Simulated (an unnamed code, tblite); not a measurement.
Two members of one family (Series Co(CO)4X), computed with the unnamed code in the gas phase. The two geometries come from different levels. Binding counts from free atoms in the multiplicity of their measured ground term, without zero-point energy. Singlets are spin-restricted. Names give formal oxidation states. A dash marks a value that wasn't run or was left out as unsound. The structures are stationary points that may keep the symmetry of their start. Remarks come from the PBE and PBE0 runs and from stability tests at other levels; not every state was tested. HOMO above LUMO (over both spins in singlets and doublets, within one spin in higher multiplets; at PBE or PBE0), or a gap under 0.15 eV within one spin, warns that the state may not be the lowest or that an electron is smeared out.

First: CoCl(CO)4 (singlet, charge 0, r2SCAN-D4/def2-SVP geometry).

```xyz
10

Co    0.074   -0.031    0.023
Cl    2.111   -0.851    0.632
C    -1.491    0.599   -0.445
O    -2.515    1.010   -0.750
C     0.813    1.589    0.360
O     1.338    2.578    0.589
C    -0.550   -1.022    1.404
O    -0.878   -1.667    2.289
C     0.411   -0.838   -1.564
O     0.685   -1.367   -2.539
```

| level | HOMO (eV) | LUMO (eV) | gap (eV) | vertical IE (eV) | binding per atom (eV) |
| --- | --- | --- | --- | --- | --- |
| PBE-D4/def2-SVP | -6.12 | -3.82 | 2.30 | – | 5.88 |
| PBE-D4/def2-TZVP | -6.41 | -4.10 | 2.31 | 9.16 | 5.72 |
| r2SCAN-D4/def2-TZVP | -6.68 | -4.02 | 2.66 | 9.22 | 5.40 |
| PBE0-D4/def2-SVP | -7.49 | -2.38 | 5.12 | – | 5.33 |
| PBE0-D4/def2-TZVP | -7.72 | -2.61 | 5.11 | 9.09 | 5.24 |

Metal–donor distances: 1 × Cl 2.28 Å, 4 × C 1.75 to 1.81 Å. The relaxed triplet lies at -0.10 eV (r2SCAN0-D4/def2-TZVP) to 1.10 eV (PBE-D4/def2-TZVP) from the singlet, so the order hangs on the level. Remarks: gap within one spin near zero at PBE or PBE0 (+1 doublet).

Second: Co(CCH)(CO)4 (singlet, charge 0, PBE-D4/def2-SVP geometry).

```xyz
12

Co   -0.3955    0.2824   -0.2085
C     1.0224   -0.7299    0.5398
C     1.9425   -1.3860    1.0254
H     2.7519   -1.9636    1.4522
C    -1.7268    1.2332   -0.9104
O    -2.5892    1.8503   -1.3656
C     0.1121   -0.5237   -1.7384
O     0.4832   -1.0708   -2.6835
C     0.5651    1.6830    0.3910
O     1.2241    2.5385    0.7984
C    -1.4004   -0.6448    0.9647
O    -1.9894   -1.2685    1.7350
```

Estimate how these quantities change from the first to the second (second minus first).


```
              level  Δ HOMO (eV)  Δ LUMO (eV)  Δ gap (eV)  Δ vertical IE (eV)  Δ binding per atom (eV)
    PBE-D4/def2-SVP         0.14         1.11        0.97                   –                     0.13
   PBE-D4/def2-TZVP         0.23         1.14        0.91               -0.30                     0.14
r2SCAN-D4/def2-TZVP         0.30         1.17        0.88               -0.34                     0.14
   PBE0-D4/def2-SVP         0.30         0.95        0.65                   –                     0.17
  PBE0-D4/def2-TZVP         0.39         1.07        0.67               -0.27                     0.17
```

Metal–donor distances: 5 × C 1.78 to 1.90 Å. The relaxed triplet lies at 1.19 eV (PBE0-D4/def2-TZVP) to 1.75 eV (PBE-D4/def2-TZVP) from the singlet.

Run times: 63 timed runs behind this (inputs of 10 to 12 atoms) took up to 72 s of wall time each (median 4.5 s), on 1 to 4 threads of AMD EPYC 7R13 or Arm Neoverse V1, plus one NVIDIA H100 GPU for 27 of the runs. Of these: PBE-D4/def2-SVP single point in the unnamed code (3 runs, 10 to 12 atoms), 2.1 to 4.1 s each on 2 to 4 threads; PBE0-D4/def2-SVP single point in the unnamed code (3 runs, 10 to 12 atoms), 3.6 to 7.5 s each on 2 to 4 threads; PBE-D4/def2-SVP relaxation in the unnamed code (12 atoms), 13 s on one NVIDIA H100 GPU, with 2 threads; r2SCAN0-D4/def2-TZVP single point in the unnamed code (2 runs, 10 atoms), 16 to 32 s each on 4 threads. The times give a sense of scale, and aren't a controlled comparison. The hosts and some GPUs were shared with other jobs. The unnamed code was a development build.
